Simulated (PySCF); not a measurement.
## Finite-field polarisability of Cu⁺ (copper, charge +1)

[Ar] 3d10, closed-shell 1S. Calculation: PySCF 2.14, in def2-QZVPPD (11s6p5d4f2g, 100 functions); the non-relativistic Hamiltonian (point nucleus). Frozen: [Ar]. Energy changes in a uniform field (μhartree):

| axis | F (au) | HF | MP2 | CCSD | CCSD(T) |
| --- | --- | --- | --- | --- | --- |
| x | 0.0063 | -100.984 | -138.729 | -121.958 | -130.156 |
| x | 0.0126 | -404.238 | -555.666 | -488.439 | -521.375 |

Problem. Derive α along x at CCSD(T) from the two fields.

Solution. With ΔE = −αF²/2 − γF⁴/24, α = −(16 ΔE(F) − ΔE(2F))/(6F²) = 6.555 bohr³.

Problem. And the mean polarisability at each level?

Solution. HF 5.087, MP2 6.987, CCSD 6.143, CCSD(T) 6.555 bohr³.

Time and hardware: the PySCF run behind this took 75 s on one thread of Arm Neoverse N1. The host was shared with other jobs, which can slow a run. Work shared with other runs, such as the integrals, isn't counted.
